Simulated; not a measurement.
Tc+, 42 electrons, occupied as [Kr] 4d5 5s1.

All-electron calculation, Dirac Kohn-Sham, PBE, spin-unpolarised, spherical densities, point nucleus; open shells fill j = l - 1/2 first. Program: a radial shooting solver on a logarithmic mesh with Libxc functionals.

Energy parts (eV):
| part | energy |
|---|---|
| total | -116627.809 |
| kinetic | 121151.169 |
| electron-nucleus | -281524.215 |
| Hartree | 47236.113 |
| exchange-correlation | -3490.876 |

Orbitals (lengths in bohr, moments of r in powers of bohr):
orbital  occ.  eigenvalue (eV)      <r^4>
1s1/2       2        -20865.67  6.519e-06
2s1/2       2        -2982.580   0.001196
2p1/2       2        -2750.800  0.0007910
2p3/2       4        -2632.545  0.0008906
3s1/2       2        -525.6607    0.06033
3p1/2       2        -436.5999    0.06189
3p3/2       4        -416.8259    0.06825
3d3/2       4        -259.3254    0.06896
3d5/2       6        -255.5247    0.07117
4s1/2       2         -80.7847      2.436
4p1/2       2         -54.8058      3.675
4p3/2       4         -51.8649      4.084
4d3/2       4         -14.1971      22.44
4d5/2       1         -13.9028      23.54
5s1/2       1         -11.3701      169.2

The highest occupied level is 5s1/2 at -11.370 eV. The density falls to 0.001 e/bohr^3 at r = 4.22 bohr. For comparison, the ionisation energy in NIST's Atomic Spectra Database is 15.260 eV (semi-empirical). In exact Kohn-Sham theory the highest level is minus the ionisation energy, but local and semilocal functionals leave it too shallow, through self-interaction and a potential that decays too fast; potentials with the right tail come closer. Summed over all electrons, <r^2> = 42.97 bohr^2, which gives a Langevin (diamagnetic) susceptibility term of -34 x 10^-6 cm^3/mol.

Beside tabulated values, note that spin-unpolarised runs miss the spin-polarisation part of the exchange energy of open shells.

The run behind this took 0.17 s of wall time on one thread (processor not recorded).
